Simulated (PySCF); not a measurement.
H₆O₂P₂Si. Atoms are numbered in the order given.

```xyz
11

O     -0.8270    -0.8377     1.5037
Si    -0.1694    -0.3359     0.0549
O     -0.3529    -1.4813    -1.1460
P      2.0804    -0.1385     0.2270
P     -1.2369     1.6274    -0.3331
H     -0.4576    -1.6466     1.8812
H     -1.2547    -1.6461    -1.4492
H      2.2181     0.4523    -1.0664
H      1.9992     1.1171     0.9044
H     -2.4964     1.0006    -0.6004
H     -0.8498     1.6428    -1.7096
```
Charge 0, spin multiplicity 1.

The structure is a stationary point at B3LYP-D3(BJ)/def2-SVP. The structure was generated by enumeration, and PubChem lists no compound with its InChIKey, so it may never have been made. Other conformers were not sampled.

Computed with PySCF with PBE/def2-TZVP.

ESP charges are fitted to the potential on shells at 1.4 to 2.0 van der Waals radii. Atomic charges (e):

```json
[
 {"atom": "O1", "Löwdin": "-0.11", "ESP fit": "-0.61", "meta-Löwdin": "-0.73", "Mulliken": "___", "IAO": "-0.78"},
 {"atom": "Si2", "Löwdin": "-0.39", "ESP fit": "0.63", "meta-Löwdin": "1.01", "Mulliken": "___", "IAO": "1.08"},
 {"atom": "O3", "Löwdin": "-0.11", "ESP fit": "-0.60", "meta-Löwdin": "-0.73", "Mulliken": "___", "IAO": "-0.77"},
 {"atom": "P4", "Löwdin": "0.08", "ESP fit": "-0.27", "meta-Löwdin": "-0.19", "Mulliken": "-0.26", "IAO": "-0.15"},
 {"atom": "P5", "Löwdin": "0.07", "ESP fit": "-0.28", "meta-Löwdin": "-0.19", "Mulliken": "-0.24", "IAO": "-0.14"},
 {"atom": "H6", "Löwdin": "0.18", "ESP fit": "0.41", "meta-Löwdin": "0.35", "Mulliken": "0.31", "IAO": "0.37"},
 {"atom": "H7", "Löwdin": "0.17", "ESP fit": "0.38", "meta-Löwdin": "0.35", "Mulliken": "0.31", "IAO": "0.37"},
 {"atom": "H8", "Löwdin": "0.03", "ESP fit": "0.10", "meta-Löwdin": "0.04", "Mulliken": "___", "IAO": "0.01"},
 {"atom": "H9", "Löwdin": "0.03", "ESP fit": "0.09", "meta-Löwdin": "0.03", "Mulliken": "___", "IAO": "0.01"},
 {"atom": "H10", "Löwdin": "0.02", "ESP fit": "0.09", "meta-Löwdin": "0.03", "Mulliken": "___", "IAO": "0.00"},
 {"atom": "H11", "Löwdin": "0.03", "ESP fit": "0.06", "meta-Löwdin": "0.03", "Mulliken": "___", "IAO": "0.00"}
]
```

**Question.** What belongs in the gaps? (The exact figures need the calculation; the answer reports its results.)

**Answer.** 
- O1, Mulliken: -0.46
- Si2, Mulliken: 0.46
- O3, Mulliken: -0.45
- H8, Mulliken: 0.09
- H9, Mulliken: 0.09
- H10, Mulliken: 0.07
- H11, Mulliken: 0.08

**Question.** Give the Mayer and Wiberg (Löwdin basis) orders of the bonds. (Estimate from the structure and the level; the computed values follow.)

**Answer.** 
```
bond    Mayer  Wiberg
------  -----  ------
O1–Si2   1.23    1.68
Si2–O3   1.23    1.68
Si2–P4   1.03    1.32
Si2–P5   1.02    1.31
O1–H6    0.88    1.01
O3–H7    0.88    1.02
P4–H8    0.94    0.97
P4–H9    0.94    0.97
P5–H10   0.93    0.97
P5–H11   0.94    0.97
```
